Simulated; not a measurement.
`[BH2][Zn][NH2]` + `[OH][Ga]([Cl])[O][SiH3]` → `B[O][Ga]([Cl])[O][SiH3]` + `[NH2][ZnH]`  (cleavage of the B–Zn bond)

Gas-phase electronic energies from the program, PBE0-D4/def2-TZVP geometries. CCSD(T)/CBS adds triple-zeta CCSD(T) − MP2 to the extrapolated MP2 energy (def2 sets, frozen cores). DFT in def2-TZVPP. For Ga outer-core shells are correlated without core-valence functions, which leaves a few kJ/mol of doubt a bond. Scalar relativity is left out up to krypton. One conformer a species, not always the lowest.

| level | ΔE (kJ/mol) |
| --- | --- |
| r2SCAN-D4 | -149.2 |
| PBE0-D4 | -148.5 |
| HF/def2-QZVPP | -166.0 |
| HF/CBS(def2) | -166.0 |

(1) What does CCSD(T)/CBS give? (An estimate is asked.)

Largest T1 diagnostic among the species: 0.016.

## Answers

(1) Computed: -148.6 kJ/mol. The listed levels differ from it by -0.6, 0.1, -17.4, -17.4 kJ/mol.

From PBE to PBE0 (25 % exact exchange), in def2-TZVPP and without D4, ΔE moves by −7.0 kJ/mol. The D4 term adds −5.4 kJ/mol with B3LYP and −3.1 kJ/mol with PBE0; it sums over pairs of atoms, weighted by their polarisabilities, and B3LYP, whose exchange is more repulsive, gets the larger term. In def2-TZVPP, CCSD(T) changes the Hartree–Fock value by +10.5 kJ/mol (the triples alone add −0.1 kJ/mol) and MP2 by +9.7 kJ/mol.

B3LYP here is the variant with VWN-RPA as its local correlation; programs differ in this.

Wall-clock times of runs on species here (5 to 11 atoms): PBE0-D4/def2-TZVPP single point (4 runs), 1.3 to 6.5 s each on 2 threads, plus one NVIDIA H100 GPU for one of the runs; PBE0-D4/def2-TZVP vibrational analysis (3 runs), 24 to 86 s each on 2 threads, plus one NVIDIA H100 GPU for one of the runs. They ran on AMD EPYC 7R13 or Arm Neoverse V1 (where recorded). Some hosts and some GPUs were shared, and the program was a development build.
